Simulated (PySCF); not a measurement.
C₅H₇N₃.
Structure used (GFN2-xTB), in Å, numbered top down from 1:
```xyz
15
C5H7N3 angstrom
C     -2.258   -1.431   -0.172
C     -0.960   -1.163   -0.113
C     -0.422    0.173   -0.004
N     -1.159    1.283    0.046
N     -0.287    2.256    0.141
N      0.977    1.885    0.159
C      0.941    0.565    0.068
C      2.160   -0.280    0.052
H     -2.626   -2.439   -0.253
H     -2.985   -0.638   -0.140
H     -0.221   -1.953   -0.144
H     -0.563    3.225    0.197
H      3.039    0.354    0.127
H      2.149   -0.978    0.888
H      2.211   -0.854   -0.873
```

The closed-shell ground state was solved at several levels (PySCF, density fitting, gas phase, non-relativistic).

```tsv
level	basis functions	total energy (Eh)	HOMO (eV)	LUMO (eV)	gap (eV)	dipole (D)
B3LYP/pcJ-1	286	-358.9668	-6.54	-1.06	5.48	0.40
CAM-B3LYP/def2-SVPD	216	-358.5286	-8.03	0.13	8.16	0.49
```

(1) Estimate the row for PBE0/pcSseg-1, a basis of 171 functions; the other rows only guide the guess.

(2) Over all these levels, which gives the widest orbital gap and which the narrowest?

(3) How far do the dipole and the HOMO energy spread over the levels?

## Answers

(1) Total energy -358.4965 Eh, HOMO -6.78 eV, LUMO -0.87 eV, gap 5.91 eV, dipole 0.45 D.

(2) CAM-B3LYP/def2-SVPD (range-separated hybrid) has the widest, 8.16 eV, and B3LYP/pcJ-1 (global hybrid, 20 % exact exchange) the narrowest, 5.48 eV. Functional and basis both differ between the two, so the spread mixes both effects.

(3) The dipole runs from 0.40 to 0.49 D (mean 0.45 D) and the HOMO from -8.03 to -6.54 eV.

One conformer stands for the species.

Wall time of the runs with 15 atoms in the input: PBE0/pcSseg-1 NMR shielding, 29 s on one thread of Arm Neoverse V1; TDDFT CAM-B3LYP/def2-SVPD, 78 s on one thread (processor not recorded); B3LYP/pcJ-1 indirect spin-spin coupling, 2 min on one thread of Arm Neoverse V1. Each time covers all that its run computed. Some hosts were shared, so the times are rough.
